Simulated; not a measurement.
The numbers below are computed, except where a source is named.
All-electron atom: Rn4+ in [Hg] 6p2.

Code: a radial shooting solver on a logarithmic mesh with Libxc functionals. Model: Dirac Kohn-Sham, PBE, spin-unpolarised, spherical densities, finite nucleus; open shells fill j = l - 1/2 first; Fermi nuclear charge, rms radius 5.6915 fm.

Energy parts (hartree):
part                       energy
total                 -23608.4766
kinetic                27966.9708
electron-nucleus      -60016.1885
Hartree                 8863.6509
exchange-correlation    -422.9097

Orbitals (lengths in bohr, moments of r in powers of bohr; <r^-3> diverges for s and p1/2; r(90%) holds 90 % of the orbital's charge):
orbital,occ.,eigenvalue (hartree),<r^-3>,r(90%),<r^4>
1s1/2,2,-3616.073,-,0.0277,2.787e-07
2s1/2,2,-659.1770,-,0.0985,0.00003909
2p1/2,2,-634.6295,-,0.0857,0.00002275
2p3/2,4,-533.5520,27700,0.0982,0.00003891
3s1/2,2,-162.8248,-,0.240,0.001400
3p1/2,2,-151.6055,-,0.231,0.001201
3p3/2,4,-128.7448,6674,0.255,0.001780
3d3/2,4,-110.4012,1178,0.229,0.001149
3d5/2,6,-105.6144,940.5,0.236,0.001290
4s1/2,2,-40.00388,-,0.511,0.02967
4p1/2,2,-35.04288,-,0.517,0.03080
4p3/2,4,-29.29642,1690,0.566,0.04450
4d3/2,4,-21.23608,274.6,0.583,0.04924
4d5/2,6,-20.16522,213.8,0.599,0.05476
4f5/2,6,-9.64481,49.67,0.635,0.07000
4f7/2,8,-9.38594,46.85,0.643,0.07394
5s1/2,2,-8.93256,-,1.09,0.6227
5p1/2,2,-7.13211,-,1.16,0.7926
5p3/2,4,-5.92889,350.6,1.28,1.174
5d3/2,4,-3.33663,43.11,1.55,2.457
5d5/2,6,-3.17188,33.00,1.59,2.781
6s1/2,2,-2.24112,-,2.48,16.52
6p1/2,2,-1.76068,-,2.80,26.51
6p3/2,0,-1.56861,56.23,3.07,38.18
6d3/2,0,-0.98148,5.567,4.06,115.6
6d5/2,0,-0.95997,4.387,4.14,125.7
7s1/2,0,-0.92729,-,4.93,263.5
5f5/2,0,-0.88588,1.874,3.35,51.34
5f7/2,0,-0.87690,1.738,3.40,54.06
7p1/2,0,-0.77143,-,5.54,416.1

The highest occupied level is 6p1/2 at -47.910 eV. Summed over all electrons, <r^2> = 41.25 bohr^2, which gives a Langevin (diamagnetic) susceptibility term of -32.7 x 10^-6 cm^3/mol.

Run time: the run behind this took 0.16 s of wall time on one thread (processor not recorded).
